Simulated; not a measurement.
Co9+, configuration [Ne] 3s2 3p5 4s1 (not the ground configuration). Calculated with a radial shooting solver on a logarithmic mesh with Libxc functionals: non-relativistic Kohn-Sham, B86b exchange with PBE correlation, spin-unpolarised, spherical densities, point nucleus.

Normalised radial functions P(r) = r R(r), r in bohr:

r              4s       4p
0.003472   0.0592   0.0016
0.004485   0.0743   0.0026
0.005747   0.0919   0.0041
0.007364   0.1125   0.0066
0.009437   0.1359   0.0106
0.01219    0.1619   0.0170
0.01562    0.1871   0.0267
0.02002    0.2090   0.0413
0.02586    0.2226   0.0637
0.03314    0.2196   0.0949
0.04246    0.1916   0.1374
0.05485    0.1272   0.1937
0.07029    0.0255   0.2575
0.09007   -0.1093   0.3208
0.1154    -0.2537   0.3652
0.1491    -0.3645   0.3610
0.1911    -0.3714   0.2753
0.2448    -0.2278   0.0892
0.3163     0.0727  -0.1868
0.4053     0.4055  -0.4497
0.5194     0.5856  -0.5677
0.6709     0.4161  -0.3949
0.8597    -0.0971   0.0660
1.102     -0.6855   0.6132
1.412     -0.9777   0.9325
1.824     -0.8101   0.8360
2.337     -0.4211   0.4791
2.995     -0.1306   0.1679
3.869     -0.0203   0.0305
4.957     -0.0015   0.0028

4s: eigenvalue -130.64 eV, 3 radial nodes at r = 0.0740, 0.300, 0.826 bohr, <r> = 1.51 bohr, 90 % of the charge inside 2.14 bohr. 4p (empty): eigenvalue -118.11 eV, 2 radial nodes at r = 0.268, 0.834 bohr, <r> = 1.57 bohr, 90 % of the charge inside 2.24 bohr.

Time and hardware: the calculation behind this needed 0.05 s (wall time) on one thread (processor not recorded).
